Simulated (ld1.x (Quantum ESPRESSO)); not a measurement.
## Logarithmic derivatives: Pm (Z = 61), PAW

```
Element                 : Pm (Z = 61)
Generator               : ld1.x (Quantum ESPRESSO) 7.5
Type                    : PAW
Functional              : LDA (PZ)
Relativity              : scalar-relativistic
Frozen core             : [Kr] 4d10
Valence charge          : 15
Reference configuration : 4f5 5s2 5p6 5d0 6s1.5 6p0 (charge +0.5)
Partial waves           : 5s (bound): rcut 1.85, rcutus 2.05 bohr; 6s (bound): rcut 1.85, rcutus 2.05 bohr; 5p (bound): rcut 2.45, rcutus 3.15 bohr; 6p (bound, empty): rcut 2.45, rcutus 3.15 bohr; 5d (bound, empty): rcut 2.10, rcutus 2.25 bohr; 5d channel at 3.5 Ry: rcut 2.10, rcutus 2.25 bohr; 4f (bound): rcut 1.30, rcutus 1.55 bohr; 4f channel at 2.1 Ry: rcut 1.30, rcutus 1.55 bohr
Local potential         : all-electron potential smoothed inside 3.10 bohr (lloc = -1)
Core correction         : Bessel-smoothed model core inside 1.50 bohr
Augmentation charge     : BESSEL, radius 1.05 bohr
```

The phase is arctan(r·u′/u) with u = r·R(r), unwrapped; energies in Ry, scanned from -5 to 5 Ry. A pole is an energy at which the radial function vanishes at the test radius. The pseudo phase is shifted by a multiple of π to meet the all-electron one at the reference energy, and phase errors are pseudo minus all-electron; the curves can meet again beyond the range given. Levels narrower than the energy grid can be missing from the lists of poles.

```tsv
channel	radius (bohr)	reference energy (Ry)	poles, all-electron	poles, pseudo	unbroken range about the reference energy with phases within 0.05 rad	phase error 1 Ry above the reference energy (rad)
s	3.39	-0.44	-3.28, 1.32	-3.28, 1.30	below 3.1	-0.001
p	3.39	-0.24	-1.81, 2.32	-1.81, 1.64	below 0.3	-0.082
d	3.39	-0.34	0.17, 4.17	0.17, 4.17	the whole range	+0.000
f	3.39	-0.39	-0.36, 2.40	-0.36, 2.40	below 3.9	+0.006
```

Phases in the p channel:

```csv
E (Ry),all-electron,pseudo
-5.00,1.427,1.426
-4.74,1.422,1.421
-4.48,1.417,1.415
-4.22,1.411,1.409
-3.96,1.404,1.402
-3.70,1.396,1.394
-3.44,1.386,1.384
-3.18,1.374,1.372
-2.92,1.359,1.357
-2.66,1.337,1.335
-2.40,1.300,1.296
-2.14,1.186,1.182
-1.88,-1.358,-1.357
-1.62,-1.715,-1.717
-1.36,-1.784,-1.786
-1.10,-1.833,-1.835
-0.84,-1.888,-1.889
-0.58,-1.962,-1.963
-0.32,-2.079,-2.079
-0.06,-2.303,-2.304
0.20,-2.807,-2.836
0.46,-3.643,-3.731
0.72,-4.165,-4.249
0.98,-4.396,-4.473
1.24,-4.515,-4.594
1.50,-4.588,-4.676
1.76,-4.638,-4.743
2.02,-4.676,-4.810
2.28,-4.708,-4.893
2.54,-4.735,-5.020
2.80,-4.760,-5.289
3.06,-4.786,-6.062
3.32,-4.813,-7.055
3.58,-4.844,-7.418
3.84,-4.883,-7.564
4.10,-4.936,-7.642
4.36,-5.016,-7.691
4.62,-5.162,-7.725
4.88,-5.498,-7.750
```

The run behind this took 1.7 s (wall time) on one thread (processor not recorded).
